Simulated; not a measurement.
Species: Ac2+. Configuration: [Rn] 7s1.

Method: scalar-relativistic Kohn-Sham, r2SCAN, spin-unpolarised, spherical densities, finite nucleus; meta-GGA in the generalised Kohn-Sham scheme; Fermi nuclear charge, rms radius 5.6697 fm; computed with a radial shooting solver on a logarithmic mesh with Libxc functionals.

Energy parts (hartree):
| part | energy |
|---|---|
| total | -25693.9183 |
| kinetic | 29796.3099 |
| electron-nucleus | -64633.5831 |
| Hartree | 9588.1500 |
| exchange-correlation | -444.7951 |

Orbitals (lengths in bohr, moments of r in powers of bohr; <r^-3> diverges for s and p1/2):
\begin{tabular}{lrrr}
orbital & occ. & eigenvalue (hartree) & <r^-3> \\ \hline
1s & 2 & -3936.883 & - \\
2s & 2 & -728.5229 & - \\
2p & 6 & -612.0742 & 41320 \\
3s & 2 & -182.5879 & - \\
3p & 6 & -149.8495 & 9917 \\
3d & 10 & -119.8499 & 1131 \\
4s & 2 & -46.07042 & - \\
4p & 6 & -35.32090 & 2555 \\
4d & 10 & -23.92604 & 263.8 \\
4f & 14 & -11.68802 & 57.58 \\
5s & 2 & -10.32870 & - \\
5p & 6 & -7.09001 & 566.4 \\
5d & 10 & -3.52501 & 46.50 \\
6s & 2 & -2.04201 & - \\
6p & 6 & -1.26628 & 91.64 \\
7s & 1 & -0.52798 & - \\
6d & 0 & -0.51318 & 4.568 \\
7p & 0 & -0.35801 & 16.21 \\
\end{tabular}

The highest occupied level is 7s at -14.367 eV. The density falls to 0.001 e/bohr^3 at r = 4.57 bohr.

Run on one thread of a shared host, so times are rough (Arm Neoverse V2): 0.14 s of CPU time, 0.14 s wall, 11 iterations on 2338 mesh points.
